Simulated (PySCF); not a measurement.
PySCF was given this input:
```python
from pyscf import gto, scf, dft

mol = gto.Mole()
mol.atom = '''
    Si    0.00172380    0.00046639    0.05606838
    H    -0.01025152    1.41163100   -0.27334508
    H     1.21691602   -0.70748096   -0.29344641
    H    -1.23079768   -0.71067955   -0.21816587
'''
mol.basis = '6-31g*'
mol.spin = 1
mol.verbose = 4
mol.build()

mf = dft.UKS(mol)
mf.xc = 'o3lyp'
mf.kernel()
```

Question: Predict the <S^2> from O3LYP/6-31G* (PySCF).

Answer: 0.753

Question: What number of basis functions does O3LYP/6-31G* give?

Answer: 24

Question: What nuclear repulsion energy does O3LYP/6-31G* give?

Answer: 15.9851 Eh

Question: Predict the Mulliken (on the basis functions themselves) charges in atom order from O3LYP/6-31G*.

Answer: Si1 0.07, H2 -0.02, H3 -0.02, H4 -0.02

These values belong to the state on which the SCF converged, which isn't shown to be the lowest.
